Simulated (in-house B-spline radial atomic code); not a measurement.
Inner levels of radon as electrons are removed. A shift is the extra binding of the orbital against the neutral atom ([Xe] 4f14 5d10 6s2 6p6). Computed with a B-spline radial code for spherical atoms: non-relativistic Hartree-Fock, average of the configuration, point nuclei.

This level leaves out relativity, spin-orbit splitting included, which matters for heavy ions.

```json
{"ion": "Rn", "configuration": "[Xe] 4f14 5d10 6s2 6p6", "shift of 3p (eV)": "0", "shift of 1s (eV)": "0", "shift of 5s (eV)": "0", "radius of 3p (bohr)": "0.17561", "radius of 1s (bohr)": "0.017592", "radius of 5s (bohr)": "0.8616", "Σ<r²> (bohr²)": "81.24", "change of density at nucleus (bohr⁻³)": "-"}
{"ion": "Rn+", "configuration": "[Xe] 4f14 5d10 6s2 6p5", "shift of 3p (eV)": "?", "shift of 1s (eV)": "?", "shift of 5s (eV)": "?", "radius of 3p (bohr)": "?", "radius of 1s (bohr)": "?", "radius of 5s (bohr)": "?", "Σ<r²> (bohr²)": "?", "change of density at nucleus (bohr⁻³)": "?"}
{"ion": "Rn2+", "configuration": "[Xe] 4f14 5d10 6s2 6p4", "shift of 3p (eV)": "?", "shift of 1s (eV)": "?", "shift of 5s (eV)": "?", "radius of 3p (bohr)": "?", "radius of 1s (bohr)": "?", "radius of 5s (bohr)": "?", "Σ<r²> (bohr²)": "?", "change of density at nucleus (bohr⁻³)": "?"}
{"ion": "Rn3+", "configuration": "[Xe] 4f14 5d10 6s2 6p3", "shift of 3p (eV)": "30.775", "shift of 1s (eV)": "30.999", "shift of 5s (eV)": "30.45", "radius of 3p (bohr)": "0.17561", "radius of 1s (bohr)": "0.017592", "radius of 5s (bohr)": "0.86101", "Σ<r²> (bohr²)": "52.2", "change of density at nucleus (bohr⁻³)": "17.957"}
{"ion": "Rn4+", "configuration": "[Xe] 4f14 5d10 6s2 6p2", "shift of 3p (eV)": "42.796", "shift of 1s (eV)": "43.162", "shift of 5s (eV)": "42.232", "radius of 3p (bohr)": "0.17561", "radius of 1s (bohr)": "0.017592", "radius of 5s (bohr)": "0.86065", "Σ<r²> (bohr²)": "45.343", "change of density at nucleus (bohr⁻³)": "25.186"}
{"ion": "Rn5+", "configuration": "[Xe] 4f14 5d10 6s2 6p1", "shift of 3p (eV)": "55.565", "shift of 1s (eV)": "56.112", "shift of 5s (eV)": "54.69", "radius of 3p (bohr)": "0.17561", "radius of 1s (bohr)": "0.017592", "radius of 5s (bohr)": "0.86021", "Σ<r²> (bohr²)": "39.291", "change of density at nucleus (bohr⁻³)": "32.961"}
```

Task: Fill in the row of Rn+.

Result: shift of 3p (eV): 9.2655; shift of 1s (eV): 9.3085; shift of 5s (eV): 9.2155; radius of 3p (bohr): 0.17561; radius of 1s (bohr): 0.017592; radius of 5s (bohr): 0.86148; Σ<r²> (bohr²): 69.534; change of density at nucleus (bohr⁻³): 5.274.

Task: Fill in the row of Rn2+.

Result: shift of 3p (eV): 19.569; shift of 1s (eV): 19.686; shift of 5s (eV): 19.413; radius of 3p (bohr): 0.17561; radius of 1s (bohr): 0.017592; radius of 5s (bohr): 0.86128; Σ<r²> (bohr²): 60.122; change of density at nucleus (bohr⁻³): 11.292.

Timing: 6 timed runs behind this needed 0.09 to 0.14 s of wall time each (median 0.11 s), on one thread (processor not recorded).
